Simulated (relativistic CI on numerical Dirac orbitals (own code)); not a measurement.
# What each ingredient does to the levels of Es76+

Base calculation: Dirac-Coulomb-Breit CI, KLI orbitals optimised for each configuration, model QED (radiative potential, 1s self-energy scaled to tabulated hydrogen-like ionisation energies), unscaled Slater integrals.

Configuration list (outside the closed core [Ne]): 3s2 3p6 3d5, 3s2 3p5 3d6, 3s2 3p4 3d7, 3s 3p6 3d6, 3p6 3d7, 3s 3p5 3d7, 3s2 3p6 3d4 4s, 3s2 3p6 3d4 4p, 3s2 3p4 3d6 4s, 3s2 3p5 3d5 4s, 3s2 3p6 3d4 4f, 3s2 3p6 3d3 4s2, 3s 3p6 3d5 4s. Levels of other configurations are missing.

The lowest level and the first level of each name with at least 55 % of one term (blank where a level has no safe partner in the second run):

```
               Level  Base (eV)  Shift (eV)
  3s2 3p6 3d5 2D_5/2       0.00        0.00
  3s2 3p6 3d5 2D_3/2     330.73        0.00
  3s2 3p6 3d5 4G_9/2     553.09       +0.10
 3s2 3p6 3d5 2I_13/2     555.07       +0.11
  3s2 3p6 3d5 4D_1/2     563.71       +0.09
  3s2 3p6 3d5 2G_7/2     575.33       +0.08
  3s2 3p6 3d5 4F_5/2     580.52       +0.07
  3s2 3p6 3d5 2P_3/2     626.28       +0.03
3s2 3p5 3d6 4H°_13/2    1008.10       -0.34
3s2 3p5 3d6 4I°_15/2    1018.40       -0.34
```

At this charge energies of transitions that change n are usually good to better than 1 %, and those within a shell (Δn = 0) to a few per cent.

One thing was changed in a second run, which moved the levels as shown. Which?
A. one mean potential for all configurations
B. QED terms removed
C. configuration mixing switched off
D. Breit term removed

A. One mean potential for all configurations. One potential for all configurations removes the relaxation of the orbitals, which moves whole configurations and changes the integrals a little.

LS names give the leading component of a level, which can be under half, so a name can repeat, a term be missing and a line seem to break the LS rules.

Run times: of two timed runs behind this, the shorter took 1.4 s of wall time and the longer 1.6 s, on one thread (processor not recorded).
